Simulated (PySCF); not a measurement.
Ligands exchanged one at a time, In F-N(CH3)2. Isolated molecules, 0 K electronic values unless said otherwise. One relaxed conformer stands for each flexible species; it need not be the lowest. Strings in code marks are SMILES.

Calculation: PBE-D3(BJ)/def2-TZVP // CAM-B3LYP-D3(BJ)/def2-SVP run with PySCF. All candidates: neutral, multiplicity 1. Excitations are Tamm–Dancoff values on a coarser integration grid. The basis has no diffuse functions, so Rydberg states are missing or too high.

```json
{
  "LUMO": "-4.44 eV",
  "T1 excitation (TDA)": "4.50 eV",
  "HOMO–LUMO gap": "4.74 eV"
}
```

Problem. Which member has these values?
(A) `[F][In]([F])[F]`
(B) `C[N](C)[In]([N](C)C)[N](C)C`
(C) `C[N](C)[In]([F])[F]` (C–N–In–F torsion 180°)
(D) `C[N](C)[In]([F])[N](C)C` (C–N–In–F torsion 180°, F–In–N–C torsion 180°)

Solution. A, `[F][In]([F])[F]`. The others give `C[N](C)[In]([N](C)C)[N](C)C`: -1.56 eV, 2.66 eV, 2.82 eV; `C[N](C)[In]([F])[F]` (C–N–In–F torsion 180°): -3.18 eV, 2.14 eV, 2.34 eV; `C[N](C)[In]([F])[N](C)C` (C–N–In–F torsion 180°, F–In–N–C torsion 180°): -2.18 eV, 2.37 eV, 2.55 eV
